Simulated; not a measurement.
Ni6+, configuration [Ar] 3d4 (the NIST ground configuration). All-electron calculation, scalar-relativistic Kohn-Sham, RPBE, spin-polarised, spherical densities, finite nucleus; open shells are filled with parallel spins first; Fermi nuclear charge, rms radius 3.7757 fm. Program: a radial shooting solver on a logarithmic mesh with Libxc functionals.

Local quantities along the radius. ELF = 1/(1 + alpha^2) is the electron localisation function; alpha = (tau - tau_W)/tau_unif compares the Pauli kinetic energy density with that of the uniform gas (summed over spins); 4 pi r^2 rho is in e/bohr; r v_xc is r times the local exchange-correlation potential of spin up (hartree bohr). tau is taken from the large components.

r (bohr)    ELF    alpha  4 pi r^2 rho    r v_xc
0.002031  1.000  0.01707        0.7903  -0.09011
0.002624  1.000  0.01735         1.262   -0.1026
0.003389  1.000  0.01799         1.995   -0.1188
0.004343  1.000  0.01905         3.074   -0.1388
0.00561   1.000  0.02074         4.726   -0.1645
0.007247  0.999  0.02335         7.117   -0.1960
0.009362  0.999  0.02736         10.44   -0.2338
0.01209   0.999  0.03372         14.79   -0.2779
0.0155    0.998  0.04387         19.89   -0.3260
0.02002   0.996  0.06231         25.56   -0.3792
0.02586   0.991  0.09775         30.62   -0.4321
0.0334    0.971   0.1726         33.68   -0.4788
0.04315   0.894   0.3446         33.60   -0.5118
0.05529   0.659   0.7194         30.80   -0.5256
0.07142   0.355    1.349         27.55   -0.5254
0.09226   0.297    1.540         27.63   -0.5557
0.1192    0.505   0.9902         32.46   -0.6816
0.154     0.752   0.5747         37.95   -0.8152
0.1973    0.821   0.4663         37.06   -0.8838
0.2548    0.677   0.6904         27.73   -0.8619
0.3292    0.254    1.715         17.57   -0.7689
0.4252    0.254    1.714         15.34   -0.8591
0.5493    0.670   0.7012         18.45    -1.066
0.7096    0.814   0.4781         17.53    -1.158
0.9093    0.759   0.5639         11.03    -1.077
1.175     0.496    1.008         4.265   -0.8114
1.517     0.129    2.599        0.9919   -0.5284
1.96      0.012    9.242        0.1327   -0.5686
2.532     0.000    47.94      0.008902   -0.2634
3.244     0.000    397.5     0.0002787  -0.09199

On this mesh the ELF has minima near r = 0.081, 0.37 bohr, which separate the shells, and maxima near 0.20 (0.82), 0.71 (0.81).

The run behind this took 0.2 s of wall time on one thread of Arm Neoverse N1. The host was shared, so the time is rough.
